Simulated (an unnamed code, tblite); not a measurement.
Series AsX3: vertical triplet (eV) at several levels, gas phase, relaxed structures; the unnamed code, xTB through tblite. xTB has no spin-polarisation term. A dash marks a value that wasn't run or was left out as unsound. The structures are stationary points that may keep the symmetry of their start. Remarks come from the PBE and PBE0 runs and from stability tests at other levels; not every state was tested. HOMO above LUMO (over both spins in singlets and doublets, within one spin in higher multiplets; at PBE or PBE0), or a gap under 0.15 eV within one spin, warns that the state may not be the lowest or that an electron is smeared out.

```csv
species,state,geometry,GFN1-xTB,PBE-D4/def2-TZVP,r2SCAN-D4/def2-TZVP,PBE0-D4/def2-TZVP,remarks
AsH3,singlet,PBE-D4/def2-TZVP,6.26,5.90,5.87,5.90,–
As(SMe)3 (C3H9AsS3),singlet,PBE-D4/def2-SVP,4.43,3.42,3.54,3.71,gap within one spin near zero at PBE or PBE0 (triplet)
As(OEt)3 (C6H15AsO3),singlet,r2SCAN-D4/def2-SVP,6.44,4.68,4.78,4.93,–
As(NMe2)3 (C6H18AsN3),singlet,r2SCAN-D4/def2-SVP,4.52,–,4.31,4.50,"gap within one spin near zero at PBE or PBE0 (triplet), HOMO above LUMO (triplet)"
```

(1) Estimate the rows for AsMe3 (C3H9As) (singlet, B3LYP-D4/def2-SVP geometry); As(iPr)3 (C9H21As) (singlet, PBE-D4/def2-SVP geometry).

(1) 
```
           species    state           geometry  GFN1-xTB  PBE-D4/def2-TZVP  r2SCAN-D4/def2-TZVP  PBE0-D4/def2-TZVP                                                 remarks
    AsMe3 (C3H9As)  singlet  B3LYP-D4/def2-SVP      5.99              5.28                 5.34               5.38  gap within one spin near zero at PBE or PBE0 (triplet)
As(iPr)3 (C9H21As)  singlet    PBE-D4/def2-SVP      5.33              4.79                 4.87               4.93  gap within one spin near zero at PBE or PBE0 (triplet)
```

Over the 5 species that have every level, the mean is 5.69 at GFN1-xTB, 4.81 at PBE-D4/def2-TZVP, 4.88 at r2SCAN-D4/def2-TZVP, 4.97 at PBE0-D4/def2-TZVP.

Time and hardware: various Arm Neoverse and Intel Xeon processors. For example: r2SCAN-D4/def2-SVP relaxation in the unnamed code (2 runs, 25 to 28 atoms), 56 s to 2.9 min each on 4 to 6 threads. The times give a sense of scale. The hosts were shared, and the unnamed code was a development build.
